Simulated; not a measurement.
Results of a calculation; reference values are marked as such.
Ds+, configuration [Ar] 3d9 4s2 4p6 4d10 4f14 5s2 5p6 5d10 5f14 6s2 6p6 6d9 7s1 (not the ground configuration).

Code: a radial shooting solver on a logarithmic mesh with Libxc functionals. Model: Dirac Kohn-Sham, BLYP, spin-unpolarised, spherical densities, point nucleus; open shells are shared between the two j in proportion to 2j + 1.

Energy parts (eV):
total: -1223844.65
kinetic: 1751761.79
electron-nucleus: -3391440.02
Hartree: 434215.53
exchange-correlation: -18381.94

Orbitals (lengths in bohr, moments of r in powers of bohr):
orbital	occ.	eigenvalue (eV)	<1/r>
1s1/2	2	-183672.1	182.8
2s1/2	2	-37123.09	48.52
2p1/2	2	-35937.67	48.12
2p3/2	4	-26098.68	28.14
3s1/2	2	-9957.413	17.01
3p1/2	2	-9438.085	16.82
3p3/2	4	-7052.420	11.48
3d3/2	3.6	-6325.788	11.38
3d5/2	5.4	-5909.589	10.57
4s1/2	2	-2834.221	7.240
4p1/2	2	-2590.549	7.095
4p3/2	4	-1910.387	5.270
4d3/2	4	-1554.793	5.110
4d5/2	6	-1442.709	4.818
4f5/2	6	-974.8306	4.620
4f7/2	8	-941.3450	4.510
5s1/2	2	-729.1914	3.335
5p1/2	2	-622.7555	3.210
5p3/2	4	-429.5006	2.501
5d3/2	4	-280.6315	2.300
5d5/2	6	-252.8440	2.180
5f5/2	6	-77.4013	1.806
5f7/2	8	-71.5839	1.759
6s1/2	2	-133.6017	1.464
6p1/2	2	-96.5433	1.343
6p3/2	4	-57.8901	1.035
6d3/2	3.6	-17.8846	0.7641
6d5/2	5.4	-14.9959	0.7047
7s1/2	1	-16.7954	0.5244

The highest occupied level is 6d5/2 at -14.996 eV. The density falls to 0.001 e/bohr^3 at r = 4.09 bohr. Summed over all electrons, <r^2> = 69.60 bohr^2, which gives a Langevin (diamagnetic) susceptibility term of -55.1 x 10^-6 cm^3/mol.

Timing: the run behind this took 0.23 s of wall time on one thread (processor not recorded).
